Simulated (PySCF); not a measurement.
Field gradients from PBE0/pcSseg-1 densities (PySCF, non-relativistic) at GFN2-xTB geometries, isolated species, one conformer each; χzz is the principal value of largest magnitude, with Q(17O) = −0.0256 b, Q(14N) = 0.02044 b. Where η is near 1, a small change in the tensor can flip the sign of χzz. GFN2-xTB bond lengths can be off by several hundredths of an ångström, more for odd bonds, and the gradients follow them. The basis is small and wasn't made for field gradients, so the couplings can be 20 % off.

**Question.** These 17O couplings (χzz in MHz, η) are listed in rising order: (-8.660, 0.06); (-8.309, 0.01); (9.493, 0.12); (9.964, 0.04); (11.03, 0.40); (12.30, 0.96). Assign them to: O6 (furan-type oxygen) in `[CH3:1][O:2][c:3]1[n:4][cH:5][o:6][c:7]1[CH3:8]`; the amide oxygen of `C#C[C@@H](F)CC(N)=O`; O4 (ester carbonyl oxygen) in `[CH3:1][O:2][C:3](=[O:4])[c:5]1[cH:6][cH:7][c:8]([SiH3:9])[n:10][n:11]1`; O6 (ether oxygen) in `[CH3:1][CH2:2][C@:3]([CH3:4])([CH2:5][O:6][CH3:7])[C:8](=[O:9])[Cl:10]`; the furan-type oxygen of `CCCc1occc1Cl`; O5 (ketone oxygen) in `[NH2:1][C:2](=[O:3])[C:4](=[O:5])[CH:6]1[CH2:7][CH2:8]1`.

**Answer.** -8.660 MHz, η 0.06: the furan-type oxygen of `CCCc1occc1Cl`; -8.309 MHz, η 0.01: O6 (furan-type oxygen) in `[CH3:1][O:2][c:3]1[n:4][cH:5][o:6][c:7]1[CH3:8]`; 9.493 MHz, η 0.12: O4 (ester carbonyl oxygen) in `[CH3:1][O:2][C:3](=[O:4])[c:5]1[cH:6][cH:7][c:8]([SiH3:9])[n:10][n:11]1`; 9.964 MHz, η 0.04: the amide oxygen of `C#C[C@@H](F)CC(N)=O`; 11.03 MHz, η 0.40: O5 (ketone oxygen) in `[NH2:1][C:2](=[O:3])[C:4](=[O:5])[CH:6]1[CH2:7][CH2:8]1`; 12.30 MHz, η 0.96: O6 (ether oxygen) in `[CH3:1][CH2:2][C@:3]([CH3:4])([CH2:5][O:6][CH3:7])[C:8](=[O:9])[Cl:10]`.

**Question.** These 14N couplings (χzz in MHz, η) are listed in rising order: (-6.468, 0.17); (-5.142, 0.29); (-4.665, 0.06); (-4.458, 0.06); (-4.216, 0.10); (-3.194, 0.40). Assign them to: N10 (pyridine-type nitrogen) in `[CH3:1][O:2][C:3](=[O:4])[c:5]1[cH:6][cH:7][c:8]([SiH3:9])[n:10][n:11]1`; N4 (pyrrole-type nitrogen) in `[CH3:1][CH2:2][c:3]1[nH:4][n:5][cH:6][p:7]1`; N5 (pyridine-type nitrogen) in `[CH2:1]=[CH:2][c:3]1[n:4][n:5][s:6][c:7]1[SiH3:8]`; the amide nitrogen of `O=CNC1=COCC1`; the nitrile nitrogen of `N#Cc1cccc(F)p1`; the amide nitrogen of `C#C[C@@H](F)CC(N)=O`.

**Answer.** -6.468 MHz, η 0.17: N10 (pyridine-type nitrogen) in `[CH3:1][O:2][C:3](=[O:4])[c:5]1[cH:6][cH:7][c:8]([SiH3:9])[n:10][n:11]1`; -5.142 MHz, η 0.29: N5 (pyridine-type nitrogen) in `[CH2:1]=[CH:2][c:3]1[n:4][n:5][s:6][c:7]1[SiH3:8]`; -4.665 MHz, η 0.06: the nitrile nitrogen of `N#Cc1cccc(F)p1`; -4.458 MHz, η 0.06: the amide nitrogen of `C#C[C@@H](F)CC(N)=O`; -4.216 MHz, η 0.10: the amide nitrogen of `O=CNC1=COCC1`; -3.194 MHz, η 0.40: N4 (pyrrole-type nitrogen) in `[CH3:1][CH2:2][c:3]1[nH:4][n:5][cH:6][p:7]1`.

All sites together:

| nucleus | site | Vzz (au) | η | χzz (MHz) |
| --- | --- | --- | --- | --- |
| 17O | O6 (furan-type oxygen) in [CH3:1][O:2][c:3]1[n:4][cH:5][o:6][c:7]1[CH3:8] | 1.381 | 0.01 | -8.309 |
| 17O | the amide oxygen of C#C[C@@H](F)CC(N)=O | -1.657 | 0.04 | 9.964 |
| 17O | O4 (ester carbonyl oxygen) in [CH3:1][O:2][C:3](=[O:4])[c:5]1[cH:6][cH:7][c:8]([SiH3:9])[n:10][n:11]1 | -1.578 | 0.12 | 9.493 |
| 17O | O6 (ether oxygen) in [CH3:1][CH2:2][C@:3]([CH3:4])([CH2:5][O:6][CH3:7])[C:8](=[O:9])[Cl:10] | -2.044 | 0.96 | 12.30 |
| 17O | the furan-type oxygen of CCCc1occc1Cl | 1.440 | 0.06 | -8.660 |
| 17O | O5 (ketone oxygen) in [NH2:1][C:2](=[O:3])[C:4](=[O:5])[CH:6]1[CH2:7][CH2:8]1 | -1.834 | 0.40 | 11.03 |
| 14N | N10 (pyridine-type nitrogen) in [CH3:1][O:2][C:3](=[O:4])[c:5]1[cH:6][cH:7][c:8]([SiH3:9])[n:10][n:11]1 | -1.347 | 0.17 | -6.468 |
| 14N | N4 (pyrrole-type nitrogen) in [CH3:1][CH2:2][c:3]1[nH:4][n:5][cH:6][p:7]1 | -0.665 | 0.40 | -3.194 |
| 14N | N5 (pyridine-type nitrogen) in [CH2:1]=[CH:2][c:3]1[n:4][n:5][s:6][c:7]1[SiH3:8] | -1.071 | 0.29 | -5.142 |
| 14N | the amide nitrogen of O=CNC1=COCC1 | -0.878 | 0.10 | -4.216 |
| 14N | the nitrile nitrogen of N#Cc1cccc(F)p1 | -0.971 | 0.06 | -4.665 |
| 14N | the amide nitrogen of C#C[C@@H](F)CC(N)=O | -0.928 | 0.06 | -4.458 |

Time and hardware: 10 timed runs behind this (PBE0/pcSseg-1 NMR shielding; inputs of 12 to 23 atoms) needed 19 s to 2.5 min of wall time each (median 37 s), on one thread of various AMD EPYC, Arm Neoverse and Intel Xeon processors (where recorded). Some hosts were shared with other jobs, which can slow a run.
